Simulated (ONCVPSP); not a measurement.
**Configuration tests for curium (ONCV)**

Cm, optimised norm-conserving Vanderbilt (ONCV), made with ONCVPSP 4.0.1 (LDA (Perdew-Zunger), scalar-relativistic). Core [Xe] 4f14 5d10, reference 5f7 6s2 6p6 6d1 7s2. Waves: 6s+7s: rc 2.40 bohr, ncon 3, nbas 8, qcut 5.9 1/bohr, 2 projectors; 6p: rc 2.55 bohr, ncon 4, nbas 8, qcut 4.6 1/bohr, 2 projectors, debl 3.8 Ha; 6d: rc 3.70 bohr, ncon 4, nbas 8, qcut 4.7 1/bohr, 1 projector; 5f: rc 1.75 bohr, ncon 5, nbas 9, qcut 9 1/bohr, 1 projector. Local part: polynomial inside 1.55 bohr (lpopt 5, dvloc0 0 Ha). Core correction: Teter function fitted to the true core (icmod 2), fcfact 0.2.

Energies are relative to the spin-unpolarised reference configuration 5f7 6s2 6p6 6d1 7s2; without spin polarisation the order of configurations can differ from experiment. Not all tests gave a result: 1 of 4 tests not solved or not reliable.

```tsv
valence configuration	charge	ΔE all-electron (eV)	error AE − PS (meV)
5f7 6s2 6p6 6d1 7s1	+1	7.386	-4.7
5f7 6s2 6p6 6d1 7s0	+2	20.533	-14
5f7 6s2 6p6 6d2 7s0	+1	9.582	-19
```

Note: no bound ghost flagged; GHOST(+) flagged for s at 28.0 eV, p at 131.8 eV.

Timing: the ONCVPSP run behind this took 6.4 s of wall time on one thread (processor not recorded).
